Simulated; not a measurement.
Ag(CO)Br (AgCBrO), 4 atoms. Hardware: 4 threads of Arm Neoverse V2 on a shared host.

In the def2 sets Ag takes a core potential; there is no spin–orbit coupling. Correlated methods freeze 11 core orbitals; core or outer-core shells of Ag, Br are correlated, in sets that lack core-valence functions.

Problem. How many basis functions does each of these runs have, and roughly what does it cost? B2PLYP/def2-TZVP, charge 0 singlet, energy, from earlier orbitals; PBE0-D4/def2-SVP, charge 1 doublet at the geometry of the charge 0 singlet, energy with a search over starts; PBE-D4/def2-TZVPD, charge 0 singlet, energy, from earlier orbitals; r2SCAN-D4/def2-TZVPD, charge -1 doublet at the geometry of the charge 0 singlet, energy, from earlier orbitals; PBE-D4/def2-TZVP, charge 0 singlet, energy, from earlier orbitals; BHLYP-D4/def2-TZVP, charge 0 singlet, energy, from earlier orbitals; B3LYP-D4/def2-TZVP, charge 0 singlet, energy, from earlier orbitals; HF/STO-3G, charge 0 singlet, energy; PBE0-D4/def2-SVP, charge 0 singlet, energy, from earlier orbitals; PBE0-D4/def2-TZVP, charge 0 singlet, energy, from earlier orbitals; r2SCAN-D4/def2-TZVP, charge 0 triplet at the geometry of the charge 0 singlet, energy, from earlier orbitals; PBE0-D4/def2-TZVPD, charge -1 doublet at the geometry of the charge 0 singlet, energy, from earlier orbitals.

Solution. Other jobs shared the machine, so times can vary by a factor of up to 3. A dash marks memory too small to be measured apart from the calling script's.

| run | functions | fitting or Cholesky vectors | wall time | peak host memory (GiB) |
| --- | --- | --- | --- | --- |
| HF/STO-3G, charge 0 singlet, energy | 55 | 656 | 0.25 s | – |
| PBE-D4/def2-TZVP, charge 0 singlet, energy, from earlier orbitals | 150 | 1060 | 0.95 s | – |
| PBE0-D4/def2-SVP, charge 0 singlet, energy, from earlier orbitals | 91 | 905 | 1.1 s | – |
| PBE0-D4/def2-TZVP, charge 0 singlet, energy, from earlier orbitals | 150 | 1130 | 1.4 s | – |
| B3LYP-D4/def2-TZVP, charge 0 singlet, energy, from earlier orbitals | 150 | 1102 | 1.5 s | – |
| PBE-D4/def2-TZVPD, charge 0 singlet, energy, from earlier orbitals | 174 | 1131 | 1.6 s | – |
| BHLYP-D4/def2-TZVP, charge 0 singlet, energy, from earlier orbitals | 150 | 1292 | 1.7 s | – |
| B2PLYP/def2-TZVP, charge 0 singlet, energy, from earlier orbitals | 150 | 1118 | 2.6 s | – |
| PBE0-D4/def2-SVP, charge 1 doublet at the geometry of the charge 0 singlet, energy with a search over starts | 91 | 905 | 18 s | – |
| r2SCAN-D4/def2-TZVP, charge 0 triplet at the geometry of the charge 0 singlet, energy, from earlier orbitals | 150 | 1060 | 23 s | – |
| PBE0-D4/def2-TZVPD, charge -1 doublet at the geometry of the charge 0 singlet, energy, from earlier orbitals | 174 | 1216 | 27 s | 0.88 |
| r2SCAN-D4/def2-TZVPD, charge -1 doublet at the geometry of the charge 0 singlet, energy, from earlier orbitals | 174 | 1131 | 28 s | – |
